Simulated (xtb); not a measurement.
xtb input (GFN1-xTB):

```bash
xtb mol.xyz --gfn 1 --sp --chrg 1 --uhf 0
```
mol.xyz:
```
3

Sc     0.90935144     0.27545181     0.20996304
Br    -0.45098982     1.44988822    -1.30179838
Br    -0.09462104    -1.61515931     1.17582056
```

Output:

```
           -------------------------------------------------
          |                Calculation Setup                |
           -------------------------------------------------

           -------------------------------------------------
          |                 G F N 1 - x T B                 |
           -------------------------------------------------

        Reference                      10.1021/acs.jctc.7b00118
      * Hamiltonian:
        H0-scaling (s, p, d)           1.850000    2.250000    2.000000
        zeta-weighting                 0.000000
      * Dispersion:
        s8                             2.400000
        a1                             0.630000
        a2                             5.000000
        s9                             0.000000
      * Repulsion:
        kExp                           1.500000
        rExp                           1.000000
      * Coulomb:
        alpha                          2.000000
        third order                    atomic
        anisotropic                    false
      * Halogen bond correction:
        rad-scale                      1.300000
        damping                        0.440000

          ...................................................
          :                      SETUP                      :
          :.................................................:
          :  # basis functions                  30          :
          :  # atomic orbitals                  27          :
          :  # shells                            9          :
          :  # electrons                        16          :
          :  # halogen bonds                     0          :
          :  max. iterations                   250          :
          :  Hamiltonian                  GFN1-xTB          :
          :  restarted?                      false          :
          :  GBSA solvation                  false          :
          :  PC potential                    false          :
          :  electronic temp.          300.0000000     K    :
          :  accuracy                    1.0000000          :
          :  -> integral cutoff          0.2500000E+02      :
          :  -> integral neglect         0.1000000E-07      :
          :  -> SCF convergence          0.1000000E-05 Eh   :
          :  -> wf. convergence          0.2000000E-04 e    :
          :  Broyden damping             0.4000000          :
          :  net charge                          1          :
          :  unpaired electrons                  0          :
          ...................................................

 iter      E             dE          RMSdq      gap      omega  full diag
   1    -30.0779918 -0.300780E+02  0.636E+01    0.01       0.0  T
   2     -7.2494364  0.228286E+02  0.237E+01    0.05       1.0  T
   3    -17.9436368 -0.106942E+02  0.348E+01    1.96       1.0  T
   4     -5.1790208  0.127646E+02  0.248E+01    8.43       1.0  T
   5     -5.9893186 -0.810298E+00  0.230E+01    8.36       1.0  T
   6     -6.9536865 -0.964368E+00  0.295E+01    7.40       1.0  T
   7     -6.9358869  0.177996E-01  0.300E+01    7.41       1.0  T
   8     -7.9178144 -0.981928E+00  0.155E+01    2.29       1.0  T
   9     -6.1799412  0.173787E+01  0.145E+01    8.46       1.0  T
  10    -17.1279338 -0.109480E+02  0.574E+01    0.00       1.0  T
  11     -6.8256379  0.103023E+02  0.325E+01    5.82       1.0  T
  12     -6.0978765  0.727761E+00  0.195E+01    8.38       1.0  T
  13     -8.3709006 -0.227302E+01  0.778E+00    2.81       1.0  T
  14     -7.5247163  0.846184E+00  0.111E+01    0.35       1.0  T
  15     -7.4771603  0.475560E-01  0.923E+00    6.86       1.0  T
  16     -8.2859391 -0.808779E+00  0.398E+00    1.42       1.0  T
  17     -8.4323940 -0.146455E+00  0.166E+00    2.93       1.0  T
  18     -8.4504442 -0.180502E-01  0.140E+00    2.15       1.0  T
  19     -8.4390314  0.114128E-01  0.161E+00    2.59       1.0  T
  20     -8.4503811 -0.113496E-01  0.700E-01    2.36       1.0  T
  21     -8.4506405 -0.259388E-03  0.301E-01    2.41       1.0  T
  22     -8.4509074 -0.266896E-03  0.106E-01    2.40       1.0  T
  23     -8.4509130 -0.561885E-05  0.545E-02    2.40       1.1  T
  24     -8.4509174 -0.437876E-05  0.239E-02    2.40       2.4  T
  25     -8.4509182 -0.882652E-06  0.105E-02    2.41       5.5  T
  26     -8.4509187 -0.414158E-06  0.565E-03    2.41      10.2  T
  27     -8.4509189 -0.284900E-06  0.283E-03    2.41      20.4  T
  28     -8.4509190 -0.825469E-07  0.509E-04    2.40     113.5  T
  29     -8.4509190 -0.280562E-08  0.124E-04    2.40     464.5  T
  30     -8.4509190 -0.165224E-09  0.186E-05    2.40    3110.2  T

   *** convergence criteria satisfied after 30 iterations ***

         #    Occupation            Energy/Eh            Energy/eV
      -------------------------------------------------------------
         1        2.0000           -1.0316868             -28.0736
         2        2.0000           -1.0223126             -27.8185
         3        2.0000           -0.8532996             -23.2195
         4        2.0000           -0.7441109             -20.2483
         5        2.0000           -0.7352775             -20.0079
         6        2.0000           -0.7288191             -19.8322
         7        2.0000           -0.7174571             -19.5230
         8        2.0000           -0.7141430             -19.4328 (HOMO)
         9                         -0.6257858             -17.0285 (LUMO)
        10                         -0.6209070             -16.8957
        11                         -0.6207356             -16.8911
        12                         -0.6200843             -16.8734
        13                         -0.6163967             -16.7730
       ...                                ...                  ...
        27                          0.1454968               3.9592
      -------------------------------------------------------------
                  HL-Gap            0.0883572 Eh            2.4043 eV
             Fermi-level           -0.6699644 Eh          -18.2307 eV

 SCC (total)                   0 d,  0 h,  0 min,  0.012 sec
 SCC setup                      ...        0 min,  0.000 sec (  1.167%)
 Dispersion                     ...        0 min,  0.000 sec (  0.463%)
 classical contributions        ...        0 min,  0.000 sec (  0.191%)
 integral evaluation            ...        0 min,  0.002 sec ( 17.685%)
 iterations                     ...        0 min,  0.007 sec ( 54.813%)
 molecular gradient             ...        0 min,  0.003 sec ( 23.825%)
 printout                       ...        0 min,  0.000 sec (  1.682%)

         :::::::::::::::::::::::::::::::::::::::::::::::::::::
         ::                     SUMMARY                     ::
         :::::::::::::::::::::::::::::::::::::::::::::::::::::
         :: total energy              -8.422551664716 Eh    ::
         :: gradient norm              0.023168308621 Eh/a0 ::
         :: HOMO-LUMO gap              2.404321717390 eV    ::
         ::.................................................::
         :: SCC energy                -8.450919029797 Eh    ::
         :: -> electrostatic           0.161970567501 Eh    ::
         :: repulsion energy           0.029451480230 Eh    ::
         :: dispersion energy         -0.001084115148 Eh    ::
         :: halogen bond corr.         0.000000000000 Eh    ::
         :: add. restraining           0.000000000000 Eh    ::
         :: total charge               1.000000000000 e     ::
         :::::::::::::::::::::::::::::::::::::::::::::::::::::

           -------------------------------------------------
          |                Property Printout                |
           -------------------------------------------------
Note: The following floating-point exceptions are signalling: IEEE_DENORMAL
normal termination of xtb

    * Orbital Energies and Occupations

         #    Occupation            Energy/Eh            Energy/eV
      -------------------------------------------------------------
         1        2.0000           -1.0316868             -28.0736
         2        2.0000           -1.0223126             -27.8185
         3        2.0000           -0.8532996             -23.2195
         4        2.0000           -0.7441109             -20.2483
         5        2.0000           -0.7352775             -20.0079
         6        2.0000           -0.7288191             -19.8322
         7        2.0000           -0.7174571             -19.5230
         8        2.0000           -0.7141430             -19.4328 (HOMO)
         9                         -0.6257858             -17.0285 (LUMO)
        10                         -0.6209070             -16.8957
        11                         -0.6207356             -16.8911
        12                         -0.6200843             -16.8734
        13                         -0.6163967             -16.7730
        14                         -0.5511598             -14.9978
        15                         -0.4180558             -11.3759
        16                         -0.3854354             -10.4882
        17                         -0.3754851             -10.2175
        18                         -0.3753236             -10.2131
        19                         -0.3733053             -10.1582
       ...                                ...                  ...
        27                          0.1454968               3.9592
      -------------------------------------------------------------
                  HL-Gap            0.0883572 Eh            2.4043 eV
             Fermi-level           -0.6699644 Eh          -18.2307 eV

  Mulliken/CM5 charges         n(s)   n(p)   n(d)
     1Sc    0.77803  0.95131   1.233  0.963  0.026
     2Br    0.11099  0.02434   1.777  5.115 -0.003
     3Br    0.11099  0.02434   1.777  5.115 -0.003

Wiberg/Mayer (AO) data.
largest (>0.10) Wiberg bond orders for each atom

 ---------------------------------------------------------------------------
     #   Z sym  total        # sym  WBO       # sym  WBO       # sym  WBO
 ---------------------------------------------------------------------------
     1  21 Sc   2.616 --     2 Br   1.308     3 Br   1.308
     2  35 Br   1.644 --     1 Sc   1.308     3 Br   0.336
     3  35 Br   1.644 --     1 Sc   1.308     2 Br   0.336
 ---------------------------------------------------------------------------

Topologies differ in total number of bonds
Writing topology from bond orders to xtbtopo.mol

 dipole moment from electron density (au)
     X       Y       Z
   2.3293   0.7056   0.5378  total (Debye):    6.335

           -------------------------------------------------
          | TOTAL ENERGY               -8.422551664716 Eh   |
          | GRADIENT NORM               0.023168308621 Eh/α |
          | HOMO-LUMO GAP               2.404321717390 eV   |
           -------------------------------------------------

------------------------------------------------------------------------
------------------------------------------------------------------------
 total:
 SCF:
```
